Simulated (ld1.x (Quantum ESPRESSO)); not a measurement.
# francium: excitation energies, all-electron against TM

```
Element                 : francium
Generator               : ld1.x (Quantum ESPRESSO) 7.5
Type                    : norm-conserving Troullier–Martins (Kleinman–Bylander form)
Functional              : PBE
Relativity              : scalar-relativistic
Frozen core             : [Xe] 4f14 5d10 6s2
Valence charge          : 7
Reference configuration : 6p6 6d0 7s0 7p0 (charge +1)
Partial waves           : 6p (bound): rc 3.40 bohr; 6d (bound, empty): rc 4.20 bohr; 7s (bound, empty): rc 3.75 bohr
Local potential         : the s channel
Core correction         : a·sin(br)/r model core, default radius (core density twice the valence density)
```

Energies are relative to the spin-unpolarised reference configuration 6p6 6d0 7s0 7p0; without spin polarisation the order of configurations can differ from experiment.

| valence configuration | charge | ΔE all-electron (eV) | error AE − PS (meV) |
| --- | --- | --- | --- |
| 6p6 6d0 7s1 7p0 | 0 | -4.036 | +0.6 |
| 6p6 6d0 7s0.5 7p0 | +0.5 | -2.502 | -0.2 |
| 6p6 6d0 7s0 7p1 | 0 | -2.429 | -82 |
| 6p5 6d0 7s1 7p0 | +1 | 12.241 | -198 |

**Question.** What are ΔE and the potential's error for 6p6 6d0.5 7s0.5 7p0?

**Answer.** ΔE = -3.069 eV all-electron; the error (AE − PS) is -1.8 meV.

**Question.** What are ΔE and the potential's error for 6p6 6d1 7s0 7p0?

**Answer.** ΔE = -2.109 eV all-electron; the error (AE − PS) is -4.6 meV.

Time and hardware: the calculation behind this needed 1.8 s of wall time on one thread (processor not recorded).
